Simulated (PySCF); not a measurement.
## Bond length, frequency and bond energy of HAt by level of theory

State: ¹Σ⁺ (singlet), closed shell. Set-up: H def2-TZVP, At def2-TZVP with ECP60; scalar-relativistic core potentials (PySCF 2.14). De refers to H + At in their high-spin ground configurations, without counterpoise correction. A positive dipole means H(−)At(+).

```csv
Level,Re (Å),ωe (cm⁻¹),De (eV),μ (D)
RHF,1.686,2283,1.95,-0.16
RHF-MP2,1.687,2247,2.92,n/a
RHF-SCS-MP2,1.693,2221,2.93,n/a
RHF-CCSD,1.698,2180,2.92,n/a
RHF-CCSD(T),1.701,2155,2.98,n/a
PBE,1.715,2098,3.13,-0.11
r²SCAN,1.702,2161,3.08,-0.15
B3LYP,1.707,2136,3.10,-0.10
PBE0,1.699,2182,3.05,-0.14
MN15,1.693,2189,2.99,-0.03
BHandHLYP,1.691,2224,2.96,-0.13
LC-ωPBE,1.685,2265,2.92,-0.13
```

The bond length runs from 1.685 Å (LC-ωPBE) to 1.715 Å (PBE). De spans 1.95 eV (RHF, mean field) to 3.13 eV (PBE, GGA). Correlation at CCSD(T) changes the Hartree–Fock bond energy by +1.03 eV; the triples alone change it by +0.06 eV.

Correlated steps freeze 4 core orbitals. Spin–orbit coupling is left out, which matters for elements this heavy, above all for dissociation energies. Where the molecule has an RHF reference, its open-shell atoms are computed with UHF.

The whole job (state search and all levels along the bond) took about 1.7 min on 1 thread of Arm Neoverse V2 (shared host), peak memory 0.77 GiB.
